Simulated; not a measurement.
Lr, configuration [Rn] 5f14 7s2 7p1 (the NIST ground configuration).

Calculated with a radial shooting solver on a logarithmic mesh with Libxc functionals: Dirac Kohn-Sham, PBE, spin-unpolarised, spherical densities, finite nucleus; open shells are shared between the two j in proportion to 2j + 1; Fermi nuclear charge, rms radius 5.95 fm (estimated from 0.836 A^(1/3) + 0.57 fm).

Energy parts (Ry):
part                        energy
total                  -75452.9321
kinetic                 99300.9969
electron-nucleus      -201209.2144
Hartree                 27643.9224
exchange-correlation    -1188.6370

Orbitals (lengths in bohr, moments of r in powers of bohr; r(max) is where P^2 peaks):
| orbital | occ. | eigenvalue (Ry) | <1/r> | <r> | r(max) |
|---|---|---|---|---|---|
| 1s1/2 | 2 | -11263.93 | 152.6 | 0.01143 | 0.006496 |
| 2s1/2 | 2 | -2200.589 | 39.72 | 0.04704 | 0.04045 |
| 2p1/2 | 2 | -2134.622 | 39.87 | 0.03733 | 0.02771 |
| 2p3/2 | 4 | -1632.622 | 26.01 | 0.04918 | 0.03820 |
| 3s1/2 | 2 | -574.7633 | 14.21 | 0.1234 | 0.1151 |
| 3p1/2 | 2 | -543.5669 | 14.16 | 0.1149 | 0.1056 |
| 3p3/2 | 4 | -424.5434 | 10.47 | 0.1361 | 0.1261 |
| 3d3/2 | 4 | -375.5581 | 10.38 | 0.1165 | 0.09607 |
| 3d5/2 | 6 | -353.2497 | 9.735 | 0.1225 | 0.1013 |
| 4s1/2 | 2 | -155.7117 | 6.091 | 0.2656 | 0.2550 |
| 4p1/2 | 2 | -140.9620 | 5.992 | 0.2620 | 0.2498 |
| 4p3/2 | 4 | -108.2265 | 4.732 | 0.3018 | 0.2882 |
| 4d3/2 | 4 | -85.03435 | 4.562 | 0.2947 | 0.2746 |
| 4d5/2 | 6 | -79.33026 | 4.334 | 0.3059 | 0.2850 |
| 4f5/2 | 6 | -48.77252 | 4.103 | 0.2873 | 0.2364 |
| 4f7/2 | 8 | -47.16035 | 4.018 | 0.2926 | 0.2409 |
| 5s1/2 | 2 | -36.51825 | 2.780 | 0.5361 | 0.5157 |
| 5p1/2 | 2 | -30.28866 | 2.670 | 0.5500 | 0.5244 |
| 5p3/2 | 4 | -21.59723 | 2.182 | 0.6330 | 0.5998 |
| 5d3/2 | 4 | -12.49727 | 1.964 | 0.6869 | 0.6308 |
| 5d5/2 | 6 | -11.22533 | 1.870 | 0.7147 | 0.6540 |
| 5f5/2 | 6 | -1.13621 | 1.367 | 0.9755 | 0.7559 |
| 5f7/2 | 8 | -0.94119 | 1.323 | 1.011 | 0.7724 |
| 6s1/2 | 2 | -5.33740 | 1.155 | 1.176 | 1.074 |
| 6p1/2 | 2 | -3.43544 | 1.030 | 1.301 | 1.157 |
| 6p3/2 | 4 | -2.07895 | 0.8153 | 1.585 | 1.379 |
| 7s1/2 | 2 | -0.47739 | 0.3762 | 3.343 | 2.842 |
| 7p1/2 | 0.333333 | -0.20046 | 0.2830 | 4.414 | 3.617 |
| 7p3/2 | 0.666667 | -0.12158 | 0.2245 | 5.535 | 4.493 |

The highest occupied level is 7p3/2 at -1.654 eV. The electron density at the nucleus is 1.574e+07 e/bohr^3. Summed over all electrons, <r^2> = 103.8 bohr^2, which gives a Langevin (diamagnetic) susceptibility term of -82.2 x 10^-6 cm^3/mol. The density falls to 0.001 e/bohr^3 at r = 5.25 bohr.

The run behind this took 0.27 s (wall time) on one thread (processor not recorded).
